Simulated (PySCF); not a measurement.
Intended: C₄H₆, triplet (typed; the unrestricted solution is spin-contaminated), at a GFN2-xTB geometry (a higher spin typed on purpose: for a closed-shell molecule this is an excited state), HF/6-31G** (PySCF).

Here is a job for PySCF.
```python
from pyscf import gto, scf

mol = gto.M(
    atom='''
C 
C  1 1.433591
C  2 1.385992 1 125.133751
C  3 1.366818 2 124.326800 1 180.000000
H  1 1.076571 2 121.273940 3 91.613620
H  1 1.076571 5 117.377346 2 -176.893910
H  2 1.089617 3 117.021430 4 -0.000001
H  3 1.082979 4 118.457531 2 179.999999
H  4 1.074338 3 121.479666 8 -0.000000
H  4 1.076138 9 117.331369 3 180.000000
''',
    basis='6-31g**',
    charge=0,
    spin=2,
    verbose=4,
)

mf = scf.RHF(mol)
mf.kernel()
```

The log (banner, timings and long lists left out):

```
PySCF version 2.14.0

[INPUT] verbose = 4
[INPUT] num. atoms = 10
[INPUT] num. electrons = 30
[INPUT] charge = 0
[INPUT] spin (= nelec alpha-beta = 2S) = 2
[INPUT] symmetry False subgroup None
[INPUT] Mole.unit = angstrom
[INPUT] Symbol           X                Y                Z      unit          X                Y                Z       unit  Magmom
[INPUT]  1 C      0.000000000000   0.000000000000   0.000000000000 AA    0.000000000000   0.000000000000   0.000000000000 Bohr   0.0
[INPUT]  2 C      1.433591000000   0.000000000000   0.000000000000 AA    2.709094364641   0.000000000000   0.000000000000 Bohr   0.0
[INPUT]  3 C      2.231211511846   0.000000000000   1.133479308654 AA    4.216378683367   0.000000000000   2.141965461217 Bohr   0.0
[INPUT]  4 C      3.597893954650  -0.000000000000   1.114229746149 AA    6.799034199517  -0.000000000000   2.105589060065 Bohr   0.0
[INPUT]  5 H     -0.558880757813   0.919775007693  -0.025910457558 AA   -1.056131568556   1.738122860759  -0.048963668546 Bohr   0.0
[INPUT]  6 H     -0.558880751234  -0.919775011212  -0.025910474539 AA   -1.056131556123  -1.738122867410  -0.048963700636 Bohr   0.0
[INPUT]  7 H      1.942527621001   0.000000016941  -0.963456653147 AA    3.670845193095   0.000000032015  -1.820669207338 Bohr   0.0
[INPUT]  8 H      1.728624584254  -0.000000016618   2.092775871065 AA    3.266627036429  -0.000000031403   3.954773236410 Bohr   0.0
[INPUT]  9 H      4.171756862403  -0.000000015991   2.022460719717 AA    7.883477928217  -0.000000030219   3.821896857956 Bohr   0.0
[INPUT] 10 H      4.142164719955   0.000000016067   0.185875110744 AA    7.827556883551   0.000000030363   0.351253052678 Bohr   0.0

nuclear repulsion = 102.942522354758
number of shells = 42
number of NR pGTOs = 150
number of NR cGTOs = 86
basis = 6-31g**
ecp = {}

******** <class 'pyscf.scf.rohf.ROHF'> ********
method = ROHF
initial guess = minao
damping factor = 0
level_shift factor = 0
DIIS = <class 'pyscf.scf.diis.CDIIS'>
diis_start_cycle = 1
diis_space = 8
diis_damp = 0
SCF conv_tol = 1e-09
SCF conv_tol_grad = None
SCF max_cycles = 50
direct_scf = True
direct_scf_tol = 1e-13
num. doubly occ = 14  num. singly occ = 2
Set gradient conv threshold to 3.16228e-05
init E= -155.469058512091
  HOMO = -0.10029457684796  LUMO = 0.11532252110425  gap/eV = 5.86724
cycle= 1 E= -154.804158811588  delta_E= 0.665  |g|= 0.321  |ddm|= 1.97
  HOMO = -0.109652442680821  LUMO = 0.208862591641505  gap/eV = 8.66724
cycle= 2 E= -154.851333236105  delta_E= -0.0472  |g|= 0.0975  |ddm|= 0.418
  HOMO = -0.0805626134961149  LUMO = 0.230529686601951  gap/eV = 8.46525
cycle= 3 E= -154.854050748437  delta_E= -0.00272  |g|= 0.0596  |ddm|= 0.123
  HOMO = -0.0891620788414116  LUMO = 0.228195076204698  gap/eV = 8.63573
cycle= 4 E= -154.855290656512  delta_E= -0.00124  |g|= 0.013  |ddm|= 0.0606
  HOMO = -0.0910299318805041  LUMO = 0.226362643957425  gap/eV = 8.63669
cycle= 5 E= -154.855404927695  delta_E= -0.000114  |g|= 0.00432  |ddm|= 0.0124
  HOMO = -0.0905999353531275  LUMO = 0.226673150888661  gap/eV = 8.63344
cycle= 6 E= -154.855476975801  delta_E= -7.2e-05  |g|= 0.00381  |ddm|= 0.0116
  HOMO = -0.0906347034139747  LUMO = 0.226637267466117  gap/eV = 8.63341
cycle= 7 E= -154.855566525598  delta_E= -8.95e-05  |g|= 0.00377  |ddm|= 0.0145
  HOMO = -0.0905852529325557  LUMO = 0.22674998094642  gap/eV = 8.63513
cycle= 8 E= -154.855918701125  delta_E= -0.000352  |g|= 0.00299  |ddm|= 0.0646
  HOMO = -0.0904683855939741  LUMO = 0.226641272774644  gap/eV = 8.62899
cycle= 9 E= -154.856065990442  delta_E= -0.000147  |g|= 0.00248  |ddm|= 0.0965
  HOMO = -0.0908443121819822  LUMO = 0.224157627156634  gap/eV = 8.57164
cycle= 10 E= -154.855923076173  delta_E= 0.000143  |g|= 0.00284  |ddm|= 0.0957
  HOMO = -0.0906542832957538  LUMO = 0.225053233870689  gap/eV = 8.59084
cycle= 11 E= -154.856095850383  delta_E= -0.000173  |g|= 0.000394  |ddm|= 0.0625
  HOMO = -0.0906576342670578  LUMO = 0.225137520915387  gap/eV = 8.59322
cycle= 12 E= -154.85609806068  delta_E= -2.21e-06  |g|= 0.000182  |ddm|= 0.0106
  HOMO = -0.0906741580796151  LUMO = 0.22504337801429  gap/eV = 8.59111
cycle= 13 E= -154.856098378518  delta_E= -3.18e-07  |g|= 5.61e-05  |ddm|= 0.00379
  HOMO = -0.0906700031943179  LUMO = 0.225083622250071  gap/eV = 8.59209
cycle= 14 E= -154.856098386055  delta_E= -7.54e-09  |g|= 5.03e-05  |ddm|= 0.00182
  HOMO = -0.0906725190804014  LUMO = 0.225068638358021  gap/eV = 8.59175
cycle= 15 E= -154.856098418652  delta_E= -3.26e-08  |g|= 4.2e-06  |ddm|= 0.000811
  HOMO = -0.0906734689926125  LUMO = 0.225065899112613  gap/eV = 8.59171
cycle= 16 E= -154.856098418689  delta_E= -3.72e-11  |g|= 2.64e-06  |ddm|= 0.0001
  HOMO = -0.0906732765976859  LUMO = 0.225067473662826  gap/eV = 8.59174
Extra cycle  E= -154.856098418718  delta_E= -2.85e-11  |g|= 2.09e-06  |ddm|= 8.07e-06
converged SCF energy = -154.856098418718
```

Q: What went wrong, and how is it mended?

A: A restricted method was typed for an open shell. The run ends without an error, but with the result of another method (restricted open-shell): -154.85610 Eh against -154.88163 Eh for the correct input (16.02 kcal/mol). Signs: <S^2> 2.00 in place of 2.20. Mend: use the unrestricted one.
```diff
-mf = scf.RHF(mol)
+mf = scf.UHF(mol)
 mf.kernel()
```
